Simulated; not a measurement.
Program: an electronic-structure code. Geometries: PBE0-D4/def2-TZVP. ΔE: electronic, gas phase. CCSD(T)/CBS is the MP2 limit (def2-TZVPP, def2-QZVPP) plus CCSD(T) − MP2 in def2-TZVPP, frozen cores. This one scheme is used for every species. Functionals use def2-TZVPP. B3LYP here is the variant with VWN-RPA as its local correlation; programs differ in this. HSE06 is defined as in plane-wave codes. Each species was taken in one conformer, which may not be the lowest.

Consider the ligand exchange at the Al–N bond: `B[NH][AlH2]` + `CCN` → `CC[NH][AlH2]` + `BN`.

| level | ΔE (kcal/mol) | difference from CCSD(T)/CBS |
| --- | --- | --- |
| LDA (SPW92) | -7.1 | -2.7 |
| PBE-D4 | -5.9 | -1.5 |
| revPBE-D4 | -5.6 | -1.2 |
| BLYP-D4 | -6.1 | -1.7 |
| r2SCAN-D4 | -5.3 | -0.9 |
| PBE0-D4 | -5.0 | -0.6 |
| r2SCANh-D4 | -5.0 | -0.6 |
| r2SCAN0-D4 | -4.7 | -0.3 |
| HSE06-D4 | -5.0 | -0.6 |
| BHLYP-D4 | -4.5 | -0.1 |
| CAM-B3LYP-D4 | -5.4 | -1.0 |
| ωB97X-V | -4.5 | -0.1 |
| ωB97M-V | -4.7 | -0.3 |
| B2PLYP | -4.8 | -0.4 |
| PBE-QIDH | -4.3 | 0.1 |
| PBE | -5.6 | -1.2 |
| revPBE | -5.1 | -0.7 |
| BLYP | -5.6 | -1.2 |
| r2SCAN | -5.1 | -0.7 |
| B3LYP | -5.0 | -0.6 |
| r2SCANh | -4.9 | -0.5 |
| r2SCAN0 | -4.5 | -0.1 |
| HSE06 | -4.8 | -0.4 |
| CAM-B3LYP | -5.1 | -0.7 |
| LC-ωPBE | -4.9 | -0.5 |
| RPA@PBE/def2-TZVPP | -4.3 | 0.1 |
| HF/def2-SVP | -3.1 | 1.3 |
| MP2/def2-SVP | -5.4 | -1.0 |
| CCSD(T)/def2-SVP | -5.7 | -1.3 |
| HF/def2-TZVPP | -2.6 | 1.8 |
| MP2/def2-TZVPP | -4.6 | -0.2 |
| SCS-MP2/def2-TZVPP | -4.3 | 0.1 |
| CCSD/def2-TZVPP | -4.2 | 0.2 |
| CCSD(T)/def2-TZVPP | -4.5 | -0.1 |
| HF/def2-QZVPP | -2.6 | 1.8 |
| MP2/def2-QZVPP | -4.5 | -0.1 |
| SCS-MP2/def2-QZVPP | -4.2 | 0.2 |
| HF/CBS(def2) | -2.6 | 1.8 |
| MP2/CBS(def2) | -4.5 | -0.1 |
| CCSD/CBS(def2) | -4.1 | 0.3 |
| CCSD(T)/CBS | -4.4 | 0 |

Problem. What do rigid-rotor, harmonic-oscillator terms from PBE0-D4/def2-TZVP frequencies (298.15 K, 1 bar) make of the CCSD(T)/CBS value? (Best estimate.)

Solution. Computed: ΔZPE = 0.0 kcal/mol, ΔH = -4.3 kcal/mol, ΔS = -9 J/(mol·K), ΔG = -3.7 kcal/mol.

Largest T1 diagnostic among the species: 0.012.

From BLYP to BHLYP (50 % exact exchange), in def2-TZVPP and without D4, ΔE moves by +1.4 kcal/mol. In def2-TZVPP, CCSD(T) changes the Hartree–Fock value by −1.8 kcal/mol (the triples alone add −0.3 kcal/mol) and MP2 changes it by −2.0 kcal/mol.

CCSD(T)/CBS has its own doubt, a few kJ/mol and more with outer-core shells, so smaller differences from it don't rank the levels.

Wall-clock times of runs on species here (6 to 12 atoms): HSE06-D4/def2-TZVPP single point, 0.65 s; PBE0-D4/def2-TZVPP single point (4 runs), 0.65 to 4.5 s each; B3LYP-D4/def2-TZVPP single point (4 runs), 0.8 to 7.5 s each; LC-wPBE/def2-TZVPP single point (2 runs), 1.6 to 4.3 s each; MP2/def2-QZVPP single point (3 runs), 8.5 to 47 s each; PBE0-D4/def2-TZVP vibrational analysis (4 runs), 9 s to 3.7 min each. They ran on 2 threads of Arm Neoverse V1 or Arm Neoverse V2 (where recorded). Some hosts were shared with other jobs. The program was a development build.
